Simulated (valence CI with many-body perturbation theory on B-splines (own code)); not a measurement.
**Md86+: electric-dipole lines**

Calculated by relativistic CI+MBPT: five valence electrons over a frozen Dirac-Fock core [Ne], radial functions for each j: 9 s, 9 p, 8 d, 6 f, 3 g, 1 h, with the one-electron correlation potential Σ1, the two-electron term Σ2, the three-electron term Σ3, Breit, model QED; selected CI, second order for the rest (own B-spline code, finite nucleus).

The last digits are not significant, and no measured levels were compared; by estimate large intervals hold to a few tenths of a per cent, small ones and those within an open d or f shell to about a per cent. Among the levels kept, up to 620 cm⁻¹ of a level comes from second order outside the variational space, and about a tenth of that is noise between levels of different J, which matters for small intervals.

Lines 51 to 100 of 224 in falling wavelength, among levels below 2825.0 eV, chosen from the strongest by gf and those to the six lowest levels. Wavelengths and rates use the calculated energies. Electric multipoles are in the length gauge, E1 and E2 with the static RPA response of the core. Weak lines are less certain than strong ones. Lines between different terms over intervals too small for the method are left out, as are lines whose strength nearly cancels. The highest levels of a list are the least certain.

Levels are named by their leading jj configuration (3d3/2^4 stands for four electrons in 3d with j = 3/2), which in mixed levels can hold well under half, so a name can repeat and another be missing. Letters in brackets count levels of one name in rising energy.

| λ vac (Å) | Upper | Lower | A (s⁻¹) | S (a.u.) |
| --- | --- | --- | --- | --- |
| 38.04 | (3s 3p1/2^2 3p3/2 3d3/2) J=3/2 [b] | (3s^2 3p1/2 3p3/2 3d3/2) J=3/2 [b] | 4.46e+10 | 4.84e-03 |
| 38.03 | (3s^2 3p1/2 3p3/2 3d3/2) J=3/2 [a] | (3s^2 3p1/2 3p3/2^2) J=3/2 | 3.87e+10 | 4.20e-03 |
| 37.74 | (3s 3p1/2^2 3p3/2 3d3/2) J=3/2 [b] | (3s^2 3p1/2 3p3/2 3d3/2) J=1/2 [a] | 4.22e+10 | 4.48e-03 |
| 37.64 | (3s 3p1/2^2 3d3/2^2) J=5/2 | (3s^2 3p1/2 3d3/2^2) J=5/2 | 3.94e+10 | 6.23e-03 |
| 37.64 | (3s^2 3p1/2 3d3/2^2) J=5/2 | (3s^2 3p1/2 3p3/2 3d3/2) J=3/2 [b] | 1.34e+10 | 2.12e-03 |
| 37.36 | (3s^2 3p1/2 3d3/2 3d5/2) J=9/2 | (3s^2 3p1/2 3p3/2 3d5/2) J=7/2 [b] | 6.27e+09 | 1.61e-03 |
| 37.33 | (3s 3p1/2^2 3p3/2 3d5/2) J=7/2 [a] | (3s^2 3p1/2 3p3/2 3d5/2) J=7/2 [a] | 1.18e+10 | 2.43e-03 |
| 37.26 | (3s 3p1/2^2 3d3/2^2) J=5/2 | (3s 3p1/2^2 3p3/2 3d3/2) J=3/2 [b] | 5.01e+10 | 7.68e-03 |
| 37.20 | (3s^2 3p1/2 3p3/2 3d3/2) J=3/2 [b] | (3s^2 3p1/2 3p3/2^2) J=5/2 | 7.84e+10 | 7.96e-03 |
| 37.17 | (3s 3p1/2^2 3p3/2 3d5/2) J=7/2 [b] | (3s^2 3p1/2 3p3/2 3d5/2) J=9/2 | 8.81e+10 | 1.79e-02 |
| 37.13 | (3s^2 3p1/2 3d3/2 3d5/2) J=3/2 [a] | (3s^2 3p1/2 3p3/2 3d5/2) J=5/2 [b] | 1.19e+10 | 1.20e-03 |
| 36.83 | (3s 3p1/2^2 3p3/2 3d3/2) J=3/2 [b] | (3s^2 3p1/2 3p3/2 3d3/2) J=5/2 [a] | 5.42e+10 | 5.34e-03 |
| 36.70 | (3s 3p1/2^2 3p3/2^2) J=1/2 | (3s^2 3p1/2 3p3/2^2) J=3/2 | 9.03e+07 | 4.41e-06 |
| 36.67 | (3s^2 3p1/2 3p3/2 3d3/2) J=5/2 [a] | (3s^2 3p1/2 3p3/2^2) J=3/2 | 1.46e+09 | 2.13e-04 |
| 36.55 | (3s^2 3p1/2 3p3/2 3d3/2) J=7/2 | (3s^2 3p1/2 3p3/2^2) J=5/2 | 5.91e+09 | 1.14e-03 |
| 36.46 | (3s^2 3p1/2 3d3/2^2) J=5/2 | (3s^2 3p1/2 3p3/2 3d3/2) J=5/2 [a] | 8.69e+09 | 1.25e-03 |
| 36.22 | (3s 3p1/2^2 3p3/2 3d3/2) J=3/2 [a] | (3s 3p1/2^2 3p3/2^2) J=5/2 | 3.93e+10 | 3.69e-03 |
| 35.98 | (3s^2 3p1/2 3d3/2 3d5/2) J=5/2 [a] | (3s^2 3p1/2 3p3/2 3d5/2) J=3/2 [a] | 1.49e+10 | 2.06e-03 |
| 35.96 | (3s^2 3p1/2^2 3d3/2) J=3/2 | (3s^2 3p1/2^2 3p3/2) J=3/2 | 2.72e+10 | 2.50e-03 |
| 35.85 | (3s 3p1/2^2 3p3/2 3d3/2) J=1/2 [b] | (3s^2 3p1/2 3p3/2 3d3/2) J=3/2 [b] | 1.39e+11 | 6.30e-03 |
| 35.84 | (3s 3p1/2^2 3d3/2^2) J=1/2 | (3s 3p1/2^2 3p3/2 3d3/2) J=1/2 [b] | 7.45e+10 | 3.39e-03 |
| 35.82 | (3s^2 3p1/2 3p3/2 3d3/2) J=1/2 [a] | (3s^2 3p1/2 3p3/2^2) J=3/2 | 1.42e+10 | 6.42e-04 |
| 35.57 | (3s 3p1/2^2 3p3/2 3d3/2) J=3/2 [b] | (3s^2 3p1/2 3p3/2 3d3/2) J=3/2 [a] | 1.69e+10 | 1.50e-03 |
| 35.55 | (3s^2 3p1/2 3p3/2 3d3/2) J=3/2 [b] | (3s^2 3p1/2 3p3/2^2) J=3/2 | 4.70e+08 | 4.17e-05 |
| 35.51 | (3s 3p1/2^2 3p3/2 3d5/2) J=3/2 [b] | (3s^2 3p1/2 3p3/2 3d5/2) J=5/2 [a] | 2.29e+10 | 2.02e-03 |
| 35.42 | (3s^2 3p1/2 3d3/2^2) J=1/2 | (3s^2 3p1/2 3p3/2 3d3/2) J=1/2 [b] | 4.17e+10 | 1.83e-03 |
| 35.32 | (3s 3p1/2^2 3p3/2 3d5/2) J=7/2 [b] | (3s^2 3p1/2 3p3/2 3d5/2) J=7/2 [a] | 4.00e+10 | 6.96e-03 |
| 35.05 | (3s 3p1/2^2 3d3/2^2) J=3/2 | (3s 3p1/2^2 3p3/2 3d3/2) J=3/2 [a] | 3.32e+10 | 2.82e-03 |
| 34.95 | (3s 3p1/2^2 3d3/2^2) J=5/2 | (3s 3p1/2^2 3p3/2 3d3/2) J=7/2 | 2.07e+10 | 2.62e-03 |
| 34.72 | (3s 3p1/2^2 3p3/2 3d3/2) J=7/2 | (3s 3p1/2^2 3p3/2^2) J=5/2 | 1.45e+10 | 2.40e-03 |
| 34.08 | (3s 3p1/2^2 3p3/2 3d3/2) J=5/2 [b] | (3s^2 3p1/2 3p3/2 3d3/2) J=7/2 | 3.57e+10 | 4.18e-03 |
| 33.89 | (3s 3p1/2^2 3d3/2^2) J=1/2 | (3s 3p1/2^2 3p3/2 3d3/2) J=3/2 [b] | 3.12e+10 | 1.20e-03 |
| 33.68 | (3s^2 3p1/2 3d3/2 3d5/2) J=7/2 [a] | (3s^2 3p1/2 3p3/2 3d5/2) J=7/2 [a] | 8.63e+09 | 1.30e-03 |
| 33.59 | (3s^2 3p1/2 3d3/2 3d5/2) J=9/2 | (3s^2 3p1/2 3p3/2 3d5/2) J=9/2 | 3.22e+10 | 6.02e-03 |
| 33.34 | (3s 3p1/2^2 3d3/2^2) J=5/2 | (3s 3p1/2^2 3p3/2 3d3/2) J=5/2 [a] | 1.62e+10 | 1.78e-03 |
| 32.60 | (3s 3p1/2^2 3p3/2 3d3/2) J=5/2 [b] | (3s^2 3p1/2 3p3/2 3d3/2) J=5/2 [a] | 1.49e+10 | 1.53e-03 |
| 32.51 | (3s^2 3p1/2 3d3/2^2) J=3/2 | (3s^2 3p1/2 3p3/2 3d3/2) J=5/2 [b] | 2.46e+10 | 1.67e-03 |
| 31.96 | (3s^2 3p1/2 3p3/2 3d3/2) J=1/2 [b] | (3s^2 3p1/2 3p3/2^2) J=1/2 | 8.06e+09 | 2.60e-04 |
| 31.85 | (3s^2 3p1/2 3p3/2 3d3/2) J=5/2 [b] | (3s^2 3p1/2 3p3/2^2) J=5/2 | 7.89e+09 | 7.55e-04 |
| 31.40 | (3s^2 3p1/2 3p3/2 3d3/2) J=3/2 [c] | (3s^2 3p1/2 3p3/2^2) J=1/2 | 3.46e+09 | 2.12e-04 |
| 31.34 | (3s^2 3p1/2 3d3/2 3d5/2) J=5/2 [c] | (3s^2 3p1/2 3p3/2 3d5/2) J=7/2 [b] | 1.32e+10 | 1.21e-03 |
| 30.63 | (3s^2 3p1/2 3p3/2 3d3/2) J=5/2 [b] | (3s^2 3p1/2 3p3/2^2) J=3/2 | 1.68e+09 | 1.43e-04 |
| 29.61 | (3s^2 3p1/2 3p3/2 3d3/2) J=3/2 [c] | (3s^2 3p1/2 3p3/2^2) J=5/2 | 1.65e+10 | 8.44e-04 |
| 29.02 | (3s^2 3p1/2 3p3/2 3d3/2) J=1/2 [b] | (3s^2 3p1/2 3p3/2^2) J=3/2 | 1.88e+10 | 4.53e-04 |
| 28.56 | (3s^2 3p1/2 3p3/2 3d3/2) J=3/2 [c] | (3s^2 3p1/2 3p3/2^2) J=3/2 | 2.00e+09 | 9.19e-05 |
| 28.53 | (3s^2 3p1/2 3d3/2 3d5/2) J=7/2 [b] | (3s^2 3p1/2 3p3/2 3d5/2) J=9/2 | 1.14e+10 | 1.05e-03 |
| 21.25 | (3s 3p1/2^2 3p3/2 3d5/2) J=3/2 [a] | (3s^2 3p1/2 3p3/2 3d3/2) J=3/2 [c] | 8.48e+10 | 1.61e-03 |
| 21.00 | (3s 3p1/2^2 3p3/2 3d5/2) J=3/2 [a] | (3s^2 3p1/2 3p3/2 3d3/2) J=1/2 [b] | 4.67e+10 | 8.54e-04 |
| 20.46 | (3s 3p1/2^2 3p3/2 3d5/2) J=7/2 [a] | (3s^2 3p1/2 3p3/2 3d3/2) J=5/2 [b] | 5.36e+10 | 1.81e-03 |
| 19.90 | (3s^2 3p1/2 3d3/2 3d5/2) J=5/2 [b] | (3s^2 3p1/2 3p3/2 3d3/2) J=3/2 [c] | 5.21e+10 | 1.22e-03 |

Time and hardware: the run behind this took 2.9 min on one thread of Arm Neoverse V1. The host was shared with other jobs.
